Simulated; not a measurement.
Reactions of GeH7NO2Si (`O[SiH2][NH][GeH2][OH]`).

Program: an electronic-structure code. Geometries: PBE0-D4/def2-TZVP. ΔE: electronic, gas phase. CBS: MP2 limit from def2 TZ/QZ plus the TZ coupled-cluster correction, frozen cores. This one scheme is used for every species. DFT in def2-TZVPP. For Ge outer-core shells are correlated without core-valence functions, which leaves a few kJ/mol of doubt a bond. Scalar relativity is left out up to krypton. One conformer a species, not always the lowest.

| reaction | CCSD(T)/CBS(def2) (kJ/mol) |
| --- | --- |
| `O[SiH2][NH][GeH2][OH]` + `O[SiH](F)F` → `O[SiH2]O[SiH](F)F` + `[NH2][GeH2][OH]` | -40 |
| `O[SiH2][NH][GeH2][OH]` + `[NH2][ZnH]` → `O[SiH2][NH][ZnH]` + `[NH2][GeH2][OH]` | -3 |
| `O[SiH2][NH][GeH2][OH]` + `N[Si](O)(Cl)Cl` → `O[SiH2]N[Si](O)(Cl)Cl` + `[NH2][GeH2][OH]` | 10 |
| `O[SiH2][NH][GeH2][OH]` + `F[Si](S)(Cl)Cl` → `O[SiH2]S[Si](F)(Cl)Cl` + `[NH2][GeH2][OH]` | 10 |
| `O[SiH2][NH][GeH2][OH]` + `PS` → `O[SiH2]PS` + `[NH2][GeH2][OH]` | ? |

Fill in the missing values. (Estimate.)

The program gave: `O[SiH2][NH][GeH2][OH]` + `PS` → `O[SiH2]PS` + `[NH2][GeH2][OH]`: +64.2 kJ/mol.

Largest T1 diagnostic: 0.016, for `[NH2][ZnH]`.

Wall-clock times of runs on species here: PBE0-D4/def2-TZVP vibrational analysis (5 runs), 20 s to 2.3 min each. They ran on 2 threads of Arm Neoverse V1 or Intel Xeon at 2.6 GHz (where recorded). Some shared hosts; development build.
